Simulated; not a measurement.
Input file:

```yaml
crystal:
  periodic: [false, false, false]
  atoms:
    - { symbol: B, position_ang: [-0.126098, -0.59224, -0.342748] }
    - { symbol: H, position_ang: [-0.089488, 0.296747, 1.88061] }
    - { symbol: H, position_ang: [0.95414, -0.062411, -0.409329] }
    - { symbol: Cl, position_ang: [-1.579248, 0.227944, -0.824142] }
    - { symbol: Br, position_ang: [-0.183012, -2.518091, 0.192248] }
    - { symbol: H, position_ang: [0.026606, -0.411949, 1.957561] }
basis:
  gaussian: { orbitals: def2-SVP }
hamiltonian:
  xc: pbe
  dispersion: d4
relax:
  f_tol: 0.03
  max_steps: 50
output:
  orbitals: {}
```

Launched with:

```bash
$ dft run input.yaml --threads 1 --pin off --max-ram 2048MiB --backend cpu --events-out ev --progress --plain --runs-dir out
```

Hardware: 1 thread of Intel(R) Xeon(R) Platinum 8259CL CPU @ 2.50GHz (Skylake/Cascade Lake), with other jobs on the host.

Question: Roughly how long does this run take, and how much memory?

Answer: 31 s, with a peak of 0.16 GiB, for 15 ionic steps.
